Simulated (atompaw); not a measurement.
## Before and after: PAW (atompaw) potential for neptunium

atompaw 4.2.0.5 input, output lines left out:

```
Np 93
GGA-PBESOL scalarrelativistic loggrid 2001 logderivrange -6 5 276
7 7 6 5 0 0
7 1 0
6 2 2
5 3 3
0 0 0
c
c
c
c
c
v
v
c
c
c
c
v
v
c
c
c
v
c
v
3
2.80 2.60 2.70 2.50
n
n
y
1.35
n
y
-0.25
n
bloechl sinc
4 0.5 troulliermartins
```

Change: all radii scaled by about 1.30 (s 3.18, p 3.64, d 3.64, f 2.14 bohr); local potential troulliermartins scheme with l = 4 at 0.5 Ry, radius 3.50 bohr; augmentation sinc compensation charge, radius 3.38 bohr; PAW radius 3.64 bohr; waves and projectors: bloechl; core correction smooth core density matched at 3.24 bohr.

Cutoffs: the cutoffs (Ry, on a coarse ladder) from which the occupation-weighted sum of valence levels, in a spherical-Bessel basis at the reference potential, stays within 10 and 1 mRy of its value at 400 Ry; they do not see the model core or the augmentation charge, which bear on the density cutoff.

What does the change do?

The potential gets softer (35 Ry and 40 Ry → 18 Ry and 25 Ry); neither file shows a bound ghost. A larger radius leaves more room for a smooth pseudo-wave, so fewer plane waves are needed.

| quantity | base | changed |
| --- | --- | --- |
| cutoff, loose | 35 Ry | 18 Ry |
| cutoff, tight | 40 Ry | 25 Ry |
| loose cutoff by channel (10 mRy a level) | s 12 Ry, p 15 Ry, d 15 Ry, f 30 Ry | s 8 Ry, p 10 Ry, d 10 Ry, f 15 Ry |
| bound ghosts | none | none |
| lowest overlap eigenvalue by channel | s 0.39, p 0.58, d 0.69, f 1.00 | s 0.55, p 0.75, d 0.91, f 0.98 |

 The cutoffs see the waves, projectors and local potential, not the compensation charge or the core.

Time and hardware: two timed runs behind this took 10 s of wall time each, on one thread (processor not recorded).
